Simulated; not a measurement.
Reactions of `[OH][SnH2][SeH]`.

Calculated with an electronic-structure code (gas phase, PBE0-D4/def2-TZVP geometries, no zero-point term in ΔE). CBS: MP2 limit from def2 TZ/QZ plus the TZ coupled-cluster correction, frozen cores. This one scheme is used for every species. DFT in def2-TZVPP. def2 core potentials past Kr. For Se, Sn outer-core shells are correlated without core-valence functions, which leaves a few kJ/mol of doubt a bond. Scalar relativity is left out up to krypton. Each species was taken in one conformer, which may not be the lowest.

| reaction | CCSD(T)/CBS(def2) (eV) |
| --- | --- |
| `[OH][SnH2][SeH]` + `CSC#[C][AlH2]` → `CSC#C[SeH]` + `[OH][SnH2][AlH2]` | 1.67 |
| `[OH][SnH2][SeH]` + `[CH3][Al]([OH])[SeH]` → `[SeH][SnH2][SeH]` + `[CH3][Al]([OH])[OH]` | -0.76 |
| `[OH][SnH2][SeH]` + ethanol → `CC(O)[SeH]` + `[OH][SnH3]` | ? |
| `[OH][SnH2][SeH]` + `[SH][SnH2][SH]` → `[SH][SnH2][SeH]` + `[OH][SnH2][SH]` | ? |
| `[OH][SnH2][SeH]` + `[F][AlH][F]` → `[F][Al]([F])[SeH]` + `[OH][SnH3]` | -0.23 |
| `[OH][SnH2][SeH]` + `C[NH][Al]([OH])[F]` → `[OH][Al]([F])[SeH]` + `C[NH][SnH2][OH]` | 0.58 |
| `[OH][SnH2][SeH]` + `CO[SiH2]F` → `F[SiH2]OC[SeH]` + `[OH][SnH3]` | ? |
| `[OH][SnH2][SeH]` + `C[O][SnH3]` → `C[O][SnH2][SeH]` + `[OH][SnH3]` | -0.01 |
| `[OH][SnH2][SeH]` + `[CH3][Zn][F]` → `[F][Zn][CH2][SeH]` + `[OH][SnH3]` | 1.52 |

Fill in the missing values. (Best estimate.)

The calculation gave: `[OH][SnH2][SeH]` + ethanol → `CC(O)[SeH]` + `[OH][SnH3]`: +1.40 eV; `[OH][SnH2][SeH]` + `[SH][SnH2][SH]` → `[SH][SnH2][SeH]` + `[OH][SnH2][SH]`: -0.01 eV; `[OH][SnH2][SeH]` + `CO[SiH2]F` → `F[SiH2]OC[SeH]` + `[OH][SnH3]`: +1.37 eV.

Largest T1 diagnostic: 0.016, for `[CH3][Zn][F]`.

Wall times of runs on species here (4 to 11 atoms): PBE0-D4/def2-TZVPP single point (24 runs), 0.75 to 8 s each; PBE0-D4/def2-TZVP vibrational analysis (20 runs), 15 s to 7.6 min each. They ran on 2 to 4 threads of various AMD EPYC, Arm Neoverse and Intel Xeon processors (where recorded). Some hosts were shared, and the program was a development build.
